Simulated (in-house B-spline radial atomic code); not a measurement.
Response and correlation of Bk⁸³⁺

Closed shell [Ne] 3s2 (3p1/2)2. Computed with a B-spline radial code for spherical atoms: Dirac-Hartree-Fock, relativistic RPA (time-dependent Dirac-Hartree-Fock) for the response and second-order many-body perturbation theory for correlation, no-pair Dirac-Coulomb Hamiltonian, finite nucleus.

The shells are closed in jj coupling only; the real ground state mixes other jj configurations.

Command:
```bash
python run_mb.py task.json out
```
Settings (nuclear radius in fm, box in bohr, cutoff in hartree; a minus after a letter marks j = l - 1/2):
```
basis_form          2
Z                   97
core_configuration  [Ne] 3s2 3p-2
rms_radius          5.81532
mass_number         247
speed_of_light      137.036
box_radius          1.3
lmax                7
intervals           53
virtual_cutoff      235225.0
```

Time taken, with all properties: 1.1 s on 1 thread of Intel(R) Xeon(R) Platinum 8488C, with other jobs on the host.

```
multipole (bohr³, bohr⁵, bohr⁷)   uncoupled  coupled RPA
                         dipole  0.00041267            ?
                     quadrupole  5.9108e-06   6.2808e-06
                       octupole  7.8819e-08   8.1382e-08
```

Problem. What is the coupled dipole polarisability?

Solution. 0.00041537 atomic units, +1 % against the uncoupled value.

Problem. Which subshells carry the dipole polarisability?

Solution. 3s1/2 56.6 %, 3p1/2 41.2 %, 2p3/2 1.7 %.

Problem. What does the dipole shielding factor come to?

Solution. The dipole shielding factor is 0.144, against the exact N/Z = 14/97 = 0.144 of the non-relativistic theorem.

Dipole polarisability at imaginary frequency:

```json
{"u (Eh)": "0", "α(iu) (bohr³)": "0.0004154"}
{"u (Eh)": "38.5", "α(iu) (bohr³)": "0.0003143"}
{"u (Eh)": "115", "α(iu) (bohr³)": "0.0001215"}
{"u (Eh)": "231", "α(iu) (bohr³)": "5.15e-05"}
{"u (Eh)": "385", "α(iu) (bohr³)": "2.75e-05"}
{"u (Eh)": "770", "α(iu) (bohr³)": "1.113e-05"}
{"u (Eh)": "1540", "α(iu) (bohr³)": "3.834e-06"}
{"u (Eh)": "3850", "α(iu) (bohr³)": "7.474e-07"}
```

Problem. What dispersion coefficients follow for two such ions (the dispersion part alone)?

Solution. C6 = (3/π)∫α(iu)²du = 9.494e-06 hartree·bohr⁶ and C8 = 8.074e-07 hartree·bohr⁸.

Lowest J = 1 odd-parity excitations:

```json
{"energy (eV)": "1673", "oscillator strength": "0.148", "leading channel": "3s1/2 → p3/2", "weight": "0.725"}
{"energy (eV)": "1756.7", "oscillator strength": "1.42", "leading channel": "3p1/2 → d3/2", "weight": "0.733"}
{"energy (eV)": "5985.3", "oscillator strength": "0.0705", "leading channel": "3p1/2 → s1/2", "weight": "0.999"}
{"energy (eV)": "6368.1", "oscillator strength": "0.298", "leading channel": "3s1/2 → p1/2", "weight": "0.998"}
{"energy (eV)": "6794.2", "oscillator strength": "0.474", "leading channel": "3p1/2 → d3/2", "weight": "0.998"}
{"energy (eV)": "6938.1", "oscillator strength": "0.137", "leading channel": "3s1/2 → p3/2", "weight": "0.999"}
{"energy (eV)": "8705.2", "oscillator strength": "0.017", "leading channel": "3p1/2 → s1/2", "weight": "1.0"}
{"energy (eV)": "9029.2", "oscillator strength": "0.0954", "leading channel": "3s1/2 → p1/2", "weight": "0.986"}
```

Second-order correlation energy by the highest angular momentum of the excited pair (hartree): s -0.03726, p -0.2503, d -0.3698, f -0.08436, g -0.02829, h -0.01051, i -0.00476, k -0.002459.

Problem. What is the second-order correlation energy at the partial-wave limit?

Solution. The listed waves sum to -0.78774 hartree; extrapolating the increments as (l + 1/2)⁻⁴ gives -0.79277 hartree, -1.54 eV per electron.
